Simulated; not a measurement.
## Nudged elastic band run: C₂H₆BN

The input (input.yaml):

```yaml
crystal:
  periodic: [false, false, false]
  atoms:
    - { symbol: B, position_ang: [-1.603019, 0.905392, -0.458193] }
    - { symbol: C, position_ang: [-0.132236, 0.581813, -0.377545] }
    - { symbol: C, position_ang: [0.304038, -0.520022, 0.315492] }
    - { symbol: "N", position_ang: [1.580387, -0.932576, 0.473366] }
    - { symbol: H, position_ang: [-2.015579, 1.869901, -1.061657] }
    - { symbol: H, position_ang: [-2.405207, 0.181945, 0.096206] }
    - { symbol: H, position_ang: [0.636648, 1.201796, -0.860026] }
    - { symbol: H, position_ang: [-0.435429, -1.161678, 0.809739] }
    - { symbol: H, position_ang: [2.347591, -0.416063, 0.060373] }
    - { symbol: H, position_ang: [1.806006, -1.761609, 1.005144] }
basis:
  gaussian: { orbitals: def2-SVP }
hamiltonian:
  xc: b3lyp
neb:
  order_check: false
  images: 5
  f_tol: 0.05
  max_iterations: 60
  initial_path: idpp
  final_atoms:
    - { symbol: B, position_ang: [-1.42898309, 0.69376471, -0.33467883] }
    - { symbol: C, position_ang: [0.06186563, 0.79469522, -0.53467931] }
    - { symbol: C, position_ang: [0.98660009, -0.09464245, -0.02711207] }
    - { symbol: "N", position_ang: [0.73981077, -1.18857933, 0.72077404] }
    - { symbol: H, position_ang: [-2.19124851, 1.50579446, -0.80628025] }
    - { symbol: H, position_ang: [-1.91856558, -0.2144881, 0.31244223] }
    - { symbol: H, position_ang: [0.50352915, 1.61111305, -1.1154372] }
    - { symbol: H, position_ang: [2.05722264, 0.05590387, -0.22174198] }
    - { symbol: H, position_ang: [-0.21429475, -1.43078817, 0.9636544] }
    - { symbol: H, position_ang: [1.48726366, -1.78387426, 1.04595796] }
```

Launched with:

```bash
$ dft run input.yaml --threads 1 --pin off --max-ram 2048MiB --backend cpu --events-out ev --progress --plain --runs-dir out
```

Output, in part (warnings, iteration lines, the closing report on the highest movable image, with atoms numbered from 0):

```
NEB end point (image 0): max|allowed force component| = 2.572e-3 eV/Å (the criterion of neb.relax_end_points is 1.000e-2)
NEB end point (image 6): max|allowed force component| = 1.010e-2 eV/Å (the criterion of neb.relax_end_points is 1.000e-2)
NEB iter   1: max|band force component| = 2.039e0 eV/Å  barrier→ = 1.7268 eV  barrier← = 1.6486 eV  Δτ_max = 0.1952 Å  (177 SCF iters)
NEB iter   2: max|band force component| = 8.822e-1 eV/Å  barrier→ = 1.6174 eV  barrier← = 1.5392 eV  Δτ_max = 0.0839 Å  (145 SCF iters)
NEB iter   3: max|band force component| = 3.102e-1 eV/Å  barrier→ = 1.5982 eV  barrier← = 1.5200 eV  CI = image 3  Δτ_max = 0.0345 Å  (133 SCF iters)
NEB iter   4: max|band force component| = 1.621e-1 eV/Å  barrier→ = 1.5937 eV  barrier← = 1.5155 eV  CI = image 3  Δτ_max = 0.0595 Å  (132 SCF iters)
NEB iter   5: max|band force component| = 1.087e-1 eV/Å  barrier→ = 1.5909 eV  barrier← = 1.5126 eV  CI = image 3  Δτ_max = 0.0184 Å  (128 SCF iters)
NEB iter   6: max|band force component| = 6.128e-2 eV/Å  barrier→ = 1.5903 eV  barrier← = 1.5120 eV  CI = image 3  Δτ_max = 0.0180 Å  (125 SCF iters)
NEB iter   7: max|band force component| = 3.034e-2 eV/Å  barrier→ = 1.5898 eV  barrier← = 1.5116 eV  CI = image 3  Δτ_max = 0.0000 Å  (256 SCF iters)
Total energy: -4332.91470424 eV, -159.2316784259 hartree
Atom 0 at    -1.275864     0.781495    -0.841320 Å, force     0.002850     0.003693    -0.001223 eV/Å
Atom 1 at    -0.061126     0.869699    -0.004927 Å, force    -0.001996     0.015197     0.013748 eV/Å
Atom 2 at     0.332427    -0.258326     0.756141 Å, force     0.011466    -0.009698    -0.016047 eV/Å
Atom 3 at     1.181487    -1.166714     0.336348 Å, force    -0.010549     0.006839     0.001199 eV/Å
Atom 4 at    -1.617487     1.733605    -1.511631 Å, force    -0.000612    -0.004804     0.000646 eV/Å
Atom 5 at    -1.939495    -0.239021    -0.883370 Å, force     0.003497    -0.005260     0.000441 eV/Å
Atom 6 at     0.535962     1.785014     0.104875 Å, force    -0.002287     0.000413    -0.004231 eV/Å
Atom 7 at    -0.069750    -0.510185     1.761600 Å, force    -0.001389    -0.001407     0.005462 eV/Å
Atom 8 at     1.584829    -1.047929    -0.594229 Å, force     0.003433    -0.004019    -0.001694 eV/Å
Atom 9 at     1.412217    -1.998737     0.879411 Å, force    -0.004413    -0.000955     0.001698 eV/Å
Dipole moment:     0.999593    -0.891025     0.603464 e Å
```

The run converged. A vibrational analysis at the climbing image gives one clearly imaginary mode, 885i cm⁻¹: a first-order saddle point.

Final band (atoms are numbered from 1 in the order of the input):

```csv
image,path coordinate (Å),energy (kJ/mol),dihedral B1–C2–C3–N4 (°)
0,0.00,0.0,-180
1,0.92,17.7,151
2,1.84,75.2,121
3,2.76,153.4,93
4,3.68,78.1,63
5,4.60,23.5,30
6,5.53,7.5,0
```

The run took 100 s on 1 thread of Intel(R) Xeon(R) Platinum 8375C CPU @ 2.90GHz (Ice Lake), with other jobs on the host, peak memory 0.18 GiB.
